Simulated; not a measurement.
Cost and result for the atomization energy of `OC1([SiH3])CC1` (13 atoms, 13 bonds).

```json
{"atom": "O1", "x (Å)": "0.255", "y (Å)": "-1.765", "z (Å)": "-0.177"}
{"atom": "C2", "x (Å)": "0.095", "y (Å)": "-0.374", "z (Å)": "-0.018"}
{"atom": "Si3", "x (Å)": "-1.669", "y (Å)": "0.190", "z (Å)": "0.243"}
{"atom": "C4", "x (Å)": "1.209", "y (Å)": "0.269", "z (Å)": "0.746"}
{"atom": "C5", "x (Å)": "1.093", "y (Å)": "0.507", "z (Å)": "-0.725"}
{"atom": "H6", "x (Å)": "-0.085", "y (Å)": "-2.006", "z (Å)": "-1.044"}
{"atom": "H7", "x (Å)": "-1.703", "y (Å)": "1.675", "z (Å)": "0.335"}
{"atom": "H8", "x (Å)": "-2.237", "y (Å)": "-0.397", "z (Å)": "1.485"}
{"atom": "H9", "x (Å)": "-2.505", "y (Å)": "-0.244", "z (Å)": "-0.912"}
{"atom": "H10", "x (Å)": "1.986", "y (Å)": "-0.407", "z (Å)": "1.079"}
{"atom": "H11", "x (Å)": "0.980", "y (Å)": "1.078", "z (Å)": "1.430"}
{"atom": "H12", "x (Å)": "1.802", "y (Å)": "-0.006", "z (Å)": "-1.365"}
{"atom": "H13", "x (Å)": "0.778", "y (Å)": "1.482", "z (Å)": "-1.078"}
```

Total charge 0; spin multiplicity 1. Geometry: relaxed with PBE0-D4/def2-TZVP. It is one conformer, not always the lowest. Program: an electronic-structure code. All runs use 4 threads of an Intel Xeon Platinum 8488C on a shared host. Times are those of one run each, without the atoms' runs, and a repeat can differ threefold. Electronic energies, without spin–orbit coupling; frozen cores. CCSD(T)/CBS adds CCSD(T) − MP2 in def2-TZVPP to the MP2 limit, and its time is that of the two runs behind it. T1 = 0.011. B3LYP takes the VWN-RPA correlation (the form of Gaussian; ORCA's B3LYP/G).

CCSD(T)/CBS is a level of theory with its own doubt, some kJ/mol a heavy atom from the limit and from the frozen cores, so smaller differences don't rank the functionals.

```csv
level,functions,wall time
PBE-D4/def2-TZVPP (with forces),278,1.8 s
PBE0-D4/def2-TZVPP,278,2.2 s
r2SCAN-D4/def2-TZVPP (with forces),278,3.1 s
B3LYP-D4/def2-TZVPP (with forces),278,3.7 s
B2PLYP/def2-TZVPP,278,4.3 s
ωB97X-V/def2-TZVPP,278,5.5 s
ωB97M-V/def2-TZVPP (with forces),278,7.5 s
MP2/def2-QZVPP,538,20 s
CCSD(T)/def2-TZVPP,278,110 s
CCSD(T)/CBS(def2),–,2.2 min
```

(1) What atomization energy does each give, and how far from CCSD(T)/CBS? (An estimate is asked.)

## Answers

(1) Computed: 
```json
{"level": "PBE-D4/def2-TZVPP (with forces)", "atomization (kcal/mol)": "1181.9", "difference from CCSD(T)/CBS": "21.5", "per bond": "1.7"}
{"level": "PBE0-D4/def2-TZVPP", "atomization (kcal/mol)": "1164.8", "difference from CCSD(T)/CBS": "4.4", "per bond": "0.3"}
{"level": "r2SCAN-D4/def2-TZVPP (with forces)", "atomization (kcal/mol)": "1163.6", "difference from CCSD(T)/CBS": "3.2", "per bond": "0.2"}
{"level": "B3LYP-D4/def2-TZVPP (with forces)", "atomization (kcal/mol)": "1158.8", "difference from CCSD(T)/CBS": "-1.6", "per bond": "-0.1"}
{"level": "B2PLYP/def2-TZVPP", "atomization (kcal/mol)": "1146.8", "difference from CCSD(T)/CBS": "-13.6", "per bond": "-1.0"}
{"level": "ωB97X-V/def2-TZVPP", "atomization (kcal/mol)": "1165.8", "difference from CCSD(T)/CBS": "5.4", "per bond": "0.4"}
{"level": "ωB97M-V/def2-TZVPP (with forces)", "atomization (kcal/mol)": "1164.5", "difference from CCSD(T)/CBS": "4.1", "per bond": "0.3"}
{"level": "MP2/def2-QZVPP", "atomization (kcal/mol)": "1164.5", "difference from CCSD(T)/CBS": "4.1", "per bond": "0.3"}
{"level": "CCSD(T)/def2-TZVPP", "atomization (kcal/mol)": "1132.0", "difference from CCSD(T)/CBS": "-28.4", "per bond": "-2.2"}
{"level": "CCSD(T)/CBS(def2)", "atomization (kcal/mol)": "1160.4", "difference from CCSD(T)/CBS": "0.0", "per bond": "0.0"}
```

The D4 term adds +10.0 kcal/mol with B3LYP and +5.2 kcal/mol with PBE0; it sums over pairs of atoms, weighted by their polarisabilities, and B3LYP, whose exchange is more repulsive, gets the larger term. From PBE to PBE0 (25 % exact exchange), in def2-TZVPP and without D4, the atomization energy moves by −16.2 kcal/mol: exact exchange takes away binding that semilocal exchange gives to molecules. In def2-TZVPP, CCSD(T) changes the Hartree–Fock value by +283.5 kcal/mol (the triples alone add +16.0 kcal/mol) and MP2 changes it by +299.3 kcal/mol; breaking electron pairs costs correlation energy, which Hartree–Fock lacks.
